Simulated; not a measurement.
`BCOC(F)F` + `OCO[SiH3]` → `BOCO[SiH3]` + `COC(F)F`  (ligand exchange at a B–C bond)

Computed with an electronic-structure code on PBE0-D4/def2-TZVP structures; ΔE is electronic, products minus reactants. CCSD(T)/CBS is the MP2 limit (def2-TZVPP, def2-QZVPP) plus CCSD(T) − MP2 in def2-TZVPP, frozen cores. DFT in def2-TZVPP. One conformer a species, not always the lowest.

Task: Is it downhill or uphill in electronic energy at CCSD(T)/CBS, and by how much? (Estimate.)

Result: Computed: Downhill: ΔE = -1.56 eV.

Task: What do these levels give: BLYP-D4, ωB97X-V, r2SCAN0, MP2/def2-TZVPP, CCSD(T)/def2-TZVPP, HF/CBS(def2)? (An estimate is asked.)

Result: the program gave: BLYP-D4 -1.59, ωB97X-V -1.53, r2SCAN0 -1.53, MP2/def2-TZVPP -1.61, CCSD(T)/def2-TZVPP -1.59, HF/CBS(def2) -1.61 eV.

Largest T1 diagnostic among the species: 0.013.

At CCSD(T), def2-SVP lies −0.21 eV from the extrapolated value and def2-TZVPP −0.03 eV. Leaving LDA and LC-ωPBE aside and taking each functional with its dispersion term where it has one, the values, not all of them listed here, spread over 0.11 eV, from BHLYP-D4 to revPBE-D4.

Wall times of runs on species here: PBE0-D4/def2-TZVP vibrational analysis (4 runs), 47 s to 3.2 min each. They ran on 2 to 4 threads of various AMD EPYC and Arm Neoverse processors (where recorded), plus one NVIDIA H100 GPU for one of the runs. Some shared hosts and GPUs; development build.
